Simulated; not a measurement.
**Nudged elastic band run: AlF2H3Se**

Input:

```yaml
crystal:
  periodic: [false, false, false]
  atoms:
    - { symbol: Al, position_ang: [-0.634918, -0.752829, 0.157499] }
    - { symbol: H, position_ang: [-2.043977, -0.079584, 0.424812] }
    - { symbol: F, position_ang: [-0.067892, -0.828588, -1.435787] }
    - { symbol: F, position_ang: [-0.073967, -1.987228, 1.121303] }
    - { symbol: H, position_ang: [0.322536, 2.130627, 0.027427] }
    - { symbol: Se, position_ang: [1.219888, 1.063496, 0.539117] }
    - { symbol: H, position_ang: [1.278431, 0.454105, -0.834369] }
basis:
  gaussian: { orbitals: def2-SVP }
hamiltonian:
  xc: lda
neb:
  order_check: false
  images: 9
  f_tol: 0.05
  max_iterations: 60
  final_atoms:
    - { symbol: Al, position_ang: [0.08121254, -0.63513384, 0.14009823] }
    - { symbol: H, position_ang: [-1.58041298, 0.60296498, -0.07917962] }
    - { symbol: F, position_ang: [-0.62692305, -0.91087202, -1.33844826] }
    - { symbol: F, position_ang: [-0.42050792, -1.52564817, 1.43969653] }
    - { symbol: H, position_ang: [-1.30394827, 0.9038646, 0.60252941] }
    - { symbol: Se, position_ang: [1.9899455, 0.59382465, 0.33248906] }
    - { symbol: H, position_ang: [1.86073518, 0.97099879, -1.09718334] }
  initial_path:
    images:
      - { positions_ang: [[-0.634918, -0.752829, 0.157499], [-2.043977, -0.079584, 0.424812], [-0.067892, -0.828588, -1.435787], [-0.073967, -1.987228, 1.121303], [0.322536, 2.130627, 0.027427], [1.219888, 1.063496, 0.539117], [1.278431, 0.454105, -0.834369]] }
      - { positions_ang: [[-0.56627728, -0.79903857, 0.14289326], [-1.90770469, 0.07575314, 0.39784995], [-0.12558381, -0.9259773, -1.45268671], [-0.16592866, -1.99570032, 1.16152238], [0.15663889, 1.93860382, 0.09247638], [1.2731557, 1.08369185, 0.52181749], [1.33580085, 0.62266638, -0.86387075]] }
      - { positions_ang: [[-0.49763655, -0.84524814, 0.12828752], [-1.77143238, 0.23109027, 0.3708879], [-0.18327562, -1.0233666, -1.46958642], [-0.25789032, -2.00417264, 1.20174177], [-0.00925822, 1.74658065, 0.15752575], [1.32642339, 1.10388771, 0.50451798], [1.3931707, 0.79122775, -0.8933725]] }
      - { positions_ang: [[-0.42899583, -0.8914577, 0.11368178], [-1.63516007, 0.38642741, 0.34392585], [-0.24096743, -1.1207559, -1.48648613], [-0.34985198, -2.01264496, 1.24196115], [-0.17515533, 1.55455747, 0.22257513], [1.37969109, 1.12408356, 0.48721846], [1.45054055, 0.95978913, -0.92287424]] }
      - { positions_ang: [[-0.3603551, -0.93766727, 0.09907604], [-1.49888776, 0.54176454, 0.31696379], [-0.29865924, -1.21814519, -1.50338583], [-0.44181364, -2.02111729, 1.28218053], [-0.34105244, 1.36253429, 0.28762451], [1.43295878, 1.14427941, 0.46991895], [1.5079104, 1.12835051, -0.95237599]] }
      - { positions_ang: [[-0.29171438, -0.98387684, 0.0844703], [-1.36261545, 0.69710168, 0.29000174], [-0.35635105, -1.31553449, -1.52028554], [-0.5337753, -2.02958961, 1.32239992], [-0.50694955, 1.17051112, 0.35267388], [1.48622648, 1.16447526, 0.45261944], [1.56528025, 1.29691188, -0.98187774]] }
      - { positions_ang: [[-0.217129, -0.91412824, 0.09559589], [-1.40617496, 0.67827434, 0.21616547], [-0.41046545, -1.234602, -1.48391809], [-0.51112183, -1.92880132, 1.34585924], [-0.66634929, 1.11718181, 0.40264499], [1.58697028, 1.05034514, 0.42859336], [1.62437124, 1.23172926, -1.00493886]] }
      - { positions_ang: [[-0.14254361, -0.84437964, 0.10672147], [-1.44973446, 0.659447, 0.1423292], [-0.46457985, -1.1536695, -1.44755063], [-0.48846835, -1.82801303, 1.36931856], [-0.82574904, 1.06385251, 0.45261609], [1.68771409, 0.93621502, 0.40456729], [1.68346222, 1.16654665, -1.02799998]] }
      - { positions_ang: [[-0.06795823, -0.77463104, 0.11784706], [-1.49329397, 0.64061966, 0.06849292], [-0.51869425, -1.07273701, -1.41118318], [-0.46581487, -1.72722474, 1.39277788], [-0.98514878, 1.01052321, 0.5025872], [1.78845789, 0.8220849, 0.38054121], [1.74255321, 1.10136403, -1.0510611]] }
      - { positions_ang: [[0.00662715, -0.70488244, 0.12897264], [-1.53685348, 0.62179232, -0.00534335], [-0.57280865, -0.99180451, -1.37481572], [-0.44316139, -1.62643646, 1.41623721], [-1.14454852, 0.95719391, 0.55255831], [1.8892017, 0.70795477, 0.35651513], [1.80164419, 1.03618141, -1.07412222]] }
      - { positions_ang: [[0.08121254, -0.63513384, 0.14009823], [-1.58041298, 0.60296498, -0.07917962], [-0.62692305, -0.91087202, -1.33844826], [-0.42050792, -1.52564817, 1.43969653], [-1.30394827, 0.9038646, 0.60252941], [1.9899455, 0.59382465, 0.33248906], [1.86073518, 0.97099879, -1.09718334]] }
```

Launched with:

```bash
$ dft run input.yaml --threads 2 --pin off --max-ram 3072MiB --backend cpu --events-out ev --progress --plain --runs-dir out
```

Output, in part (warnings, iteration lines, the closing report on the highest movable image, with atoms numbered from 0):

```
NEB end point (image 0): max|allowed force component| = 2.040e-2 eV/Å (the criterion of neb.relax_end_points is 1.000e-2)
NEB end point (image 10): max|allowed force component| = 1.418e-2 eV/Å (the criterion of neb.relax_end_points is 1.000e-2)
NEB iter   1: max|band force component| = 3.620e0 eV/Å  barrier→ = 1.0244 eV  barrier← = 1.3873 eV  Δτ_max = 0.2000 Å  (291 SCF iters)
NEB iter   2: max|band force component| = 1.287e0 eV/Å  barrier→ = 0.4171 eV  barrier← = 0.7800 eV  Δτ_max = 0.2000 Å  (297 SCF iters)
NEB iter   3: max|band force component| = 2.229e0 eV/Å  barrier→ = 0.4465 eV  barrier← = 0.8093 eV  Δτ_max = 0.1020 Å  (281 SCF iters)
NEB iter   4: max|band force component| = 5.504e-1 eV/Å  barrier→ = 0.3684 eV  barrier← = 0.7313 eV  Δτ_max = 0.0800 Å  (249 SCF iters)
NEB iter   5: max|band force component| = 2.635e-1 eV/Å  barrier→ = 0.3567 eV  barrier← = 0.7196 eV  CI = image 5  Δτ_max = 0.0734 Å  (251 SCF iters)
NEB iter   6: max|band force component| = 1.966e-1 eV/Å  barrier→ = 0.3615 eV  barrier← = 0.7244 eV  CI = image 5  Δτ_max = 0.0449 Å  (250 SCF iters)
NEB iter   7: max|band force component| = 2.325e-1 eV/Å  barrier→ = 0.3602 eV  barrier← = 0.7231 eV  CI = image 5  Δτ_max = 0.0225 Å  (256 SCF iters)
NEB iter   8: max|band force component| = 1.832e-1 eV/Å  barrier→ = 0.3588 eV  barrier← = 0.7216 eV  CI = image 5  Δτ_max = 0.0226 Å  (253 SCF iters)
NEB iter   9: max|band force component| = 1.018e-1 eV/Å  barrier→ = 0.3575 eV  barrier← = 0.7204 eV  CI = image 5  Δτ_max = 0.0225 Å  (245 SCF iters)
NEB iter  10: max|band force component| = 4.528e-2 eV/Å  barrier→ = 0.3568 eV  barrier← = 0.7197 eV  CI = image 5  Δτ_max = 0.0409 Å  (246 SCF iters)
NEB iter  11: max|band force component| = 1.387e-1 eV/Å  barrier→ = 0.3564 eV  barrier← = 0.7193 eV  CI = image 5  Δτ_max = 0.0205 Å  (28 SCF iters)
NEB iter  12: max|band force component| = 8.199e-2 eV/Å  barrier→ = 0.3562 eV  barrier← = 0.7191 eV  CI = image 5  Δτ_max = 0.0205 Å  (258 SCF iters)
NEB iter  13: max|band force component| = 5.279e-2 eV/Å  barrier→ = 0.3561 eV  barrier← = 0.7190 eV  CI = image 5  Δτ_max = 0.0409 Å  (248 SCF iters)
NEB iter  14: max|band force component| = 4.677e-2 eV/Å  barrier→ = 0.3561 eV  barrier← = 0.7190 eV  CI = image 5  Δτ_max = 0.0000 Å  (463 SCF iters)
Total energy: -77261.29645385 eV, -2839.3002750915 hartree
Atom 0 at    -0.368093    -0.752265     0.054118 Å, force     0.000694    -0.009036    -0.005309 eV/Å
Atom 1 at    -1.428328     0.535266     0.233161 Å, force     0.000545    -0.000145     0.000536 eV/Å
Atom 2 at    -0.243072    -1.253995    -1.520771 Å, force    -0.000861     0.003768     0.006179 eV/Å
Atom 3 at    -0.436997    -1.825975     1.312967 Å, force    -0.000427     0.004644    -0.001511 eV/Å
Atom 4 at    -0.302234     1.115459     0.422039 Å, force     0.001060    -0.000036    -0.000615 eV/Å
Atom 5 at     1.381026     0.970367     0.482418 Å, force    -0.000564     0.000187     0.000704 eV/Å
Atom 6 at     1.397800     1.211142    -0.983931 Å, force    -0.000447     0.000618     0.000016 eV/Å
Dipole moment:     0.198867     0.589983    -0.033889 e Å
```

The run converged. The band force fell under the threshold earlier too, but the program's further tests of the path sent the band on. A vibrational analysis at the climbing image gives one clearly imaginary mode, 549i cm⁻¹: a first-order saddle point. The orbitals stay closed-shell, which can raise the energy where a bond breaks towards radicals; this wasn't checked here.

Final band (atoms are numbered from 1 in the order of the input):

```
image  path coordinate (Å)  energy (kcal/mol)  Al1–H2 (Å)  H5–Se6 (Å)  H2–H5 (Å)
    0                 0.00                0.0        1.58        1.49       3.26
    1                 0.45                0.4        1.59        1.48       3.08
    2                 0.89                1.2        1.59        1.48       2.77
    3                 1.33                2.7        1.59        1.49       2.33
    4                 1.77                5.4        1.61        1.52       1.81
    5                 2.20                8.2        1.68        1.69       1.28
    6                 2.57                2.4        1.83        2.03       0.94
    7                 2.94               -5.2        2.03        2.41       0.82
    8                 3.30               -7.7        2.12        2.76       0.80
    9                 3.67               -8.2        2.11        3.03       0.80
   10                 4.04               -8.4        2.08        3.32       0.79
```

Run time: 110 s on 2 threads of Arm Neoverse V1, on a shared host, peak memory 0.13 GiB.
